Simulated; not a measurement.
The technetium ion Tc11+, 32 electrons, occupied as [Ar] 3d10 4s2 4p1 5p1 (not the ground configuration). All-electron calculation, scalar-relativistic Kohn-Sham, PBEsol, spin-polarised, spherical densities, finite nucleus; open shells are filled with parallel spins first (spin-orbit coupling, left out, can overturn this in heavy ions); Fermi nuclear charge, rms radius 4.4112 fm. Program: a radial shooting solver on a logarithmic mesh with Libxc functionals.

Radial electron density D(r) = 4 pi r^2 rho(r):

r (bohr),D(r) (e/bohr),spin D(r)
0.00229,3.900,-0.0000636
0.003006,6.146,-0.0000875
0.003946,9.501,-0.000101
0.005179,14.32,-0.0000592
0.006744,20.67,0.000152
0.008852,28.91,0.000860
0.01162,38.26,0.00283
0.01525,47.17,0.00776
0.01986,53.10,0.0186
0.02607,54.26,0.0418
0.03421,50.53,0.0847
0.04491,46.31,0.151
0.05848,48.24,0.223
0.07676,58.29,0.256
0.1007,67.23,0.184
0.1322,62.38,0.0330
0.1722,48.01,0.0157
0.226,42.63,0.312
0.2967,49.93,0.579
0.3894,47.48,0.272
0.5071,29.09,0.00846
0.6656,12.55,0.820
0.8736,6.499,1.62
1.147,3.210,1.08
1.493,1.299,0.785
1.96,0.8984,0.856
2.572,0.3170,0.316
3.377,0.02895,0.0289
4.397,0.0005684,0.000568

D(r) has 3 maxima, at r = 0.0241, 0.107, 0.332 bohr, and minima at 0.0483, 0.214 bohr, inside which lie 2.03, 11.11 electrons.

Run time: the calculation behind this needed 0.22 s of wall time on one thread of Arm Neoverse N1. The host was shared with other jobs, which can slow a run.
